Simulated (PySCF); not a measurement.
## Computed structure and properties of [Pm(NC)2]+

System: [Pm(NC)2]+ (singlet in the valence; each metal's 4f electrons, 4 of them, lie in its core potential, out of spins and levels); start: template (C2v). Method: PySCF 2.14.0, RKS PBE0, Pm lcecp-1-SVP with ECP50, N def2-SVP, C def2-SVP; non-relativistic Hamiltonian with scalar-relativistic core potentials where named; density fitting; no spin-orbit coupling.

Input of the relaxation:

```python
mol = gto.M(atom='''
Pm     0.00000     0.00000    -0.31659
N      2.18160    -0.00000     0.65971
C      3.25870    -0.00000     1.14171
N     -2.18160     0.00000     0.65971
C     -3.25870     0.00000     1.14171''',
    basis={'Pm': 'lcecp-1-SVP', 'N': 'def2-SVP', 'C': 'def2-SVP'},
    ecp={'Pm': 'lcecp-1-SVP'},
    charge=1, spin=0)
mf = dft.RKS(mol, xc='PBE0')
mf.grids.atom_grid = (50, 194)  # f atoms: unpruned, at least (60, 302)
mf = mf.density_fit()  # fitting sets: Pm AutoAux, N def2-universal-JKFIT, C def2-universal-JKFIT
mf.conv_tol = 1e-08; mf.max_cycle = 55
mf.kernel(dm0)  # dm0: converged density of the start geometry
# quasi-Newton relaxation in Cartesian coordinates to a largest gradient under 0.00045 Eh/bohr, steps kept in the point group
```

Run from Python with OMP_NUM_THREADS=2; the lines above give its settings. Where DIIS fails, smearing, a level shift and second-order steps follow.
It took 32 s on 2 threads of Arm Neoverse V2, with other jobs on the host, from the converged density of the start.

Course of the relaxation:

| step | energy above end (eV) | largest force component within the symmetry (eV/Å) |
| --- | --- | --- |
| 0 | 0.7832 | 3.911 |
| 1 | 0.3543 | 1.912 |
| 2 | 0.1316 | 0.778 |
| 3 | 0.0889 | 0.379 |
| 4 | 0.0331 | 0.574 |
| 5 | 0.0133 | 0.334 |
| 6 | 0.0059 | 0.035 |
| 7 | 0.0054 | 0.112 |
| 8 | 0.0043 | 0.196 |
| 9 | 0.0028 | 0.270 |
| 10 | 0.0012 | 0.200 |
| 11 | 0.0002 | 0.016 |
| 12 | 0.0001 | 0.077 |
| 13 | 0.0000 | 0.007 |
| 14 | 0.0000 | 0.001 |

Relaxed geometry (C2v):

```xyz
5

Pm    0.0000    0.0000   -0.6142
N     1.7763    0.0000    0.6172
C     2.7365    0.0000    1.3330
N    -1.7763    0.0000    0.6172
C    -2.7365    0.0000    1.3330
```

| contact | Å |
| --- | --- |
| Pm1–N2 (NC) | 2.161 |
| Pm1–N4 (NC) | 2.161 |

On the finer grid (75, 302):

```yaml
HOMO: -12.69 eV
LUMO: -8.09 eV
Dipole_about_the_centre_of_mass: 7.96 D
Set_of_Mulliken_populations_of_Pm1_outside_the_core_potential: s 2.15, p 6.11, d 1.06, f 0.06
D3_BJ_dispersion_energy_not_in_the_energies: -0.111 eV
```

```csv
atom,Mulliken (e),Löwdin (e),spin (e)
Pm1,1.62,1.32,0.00
N2,-0.35,-0.25,0.00
C3,0.04,0.09,0.00
N4,-0.35,-0.25,0.00
C5,0.04,0.09,0.00
```

The 4f levels lie in the core potential and are missing. Their spin isn't counted.

On the grid (50, 194), as all that follows. Harmonic modes: a minimum within the noise of the softest modes; lowest 57 cm⁻¹ (negative: unstable), highest 2085 cm⁻¹, zero-point energy 0.355 eV.

Taking off one NC (charge -1, singlet; the rest: singlet) in vacuum, both parts rigid, costs 13.50 eV; the small basis without counterpoise inflates it. Most of it is the attraction of opposite charges; other ways to part are cheaper, and one spin state was tried for the rest.

Rigid scan of NC along the line from its metal:

distance to N2 (Å), energy (eV) and a bar:
```
     1.86      1.219 ########
     1.96      0.472 ###
     2.06      0.103 #
     2.16      0.000 
     2.26      0.079 #
     2.36      0.280 ##
     2.56      0.884 ######
     2.86      1.945 #############
     3.26      3.211 ######################
     3.76      4.338 ##############################
```

One start shape was tried, so this needn't be the lowest isomer.

An lcecp potential fixes the number of 4f electrons, so in runs with it no electron can move into or out of that shell.
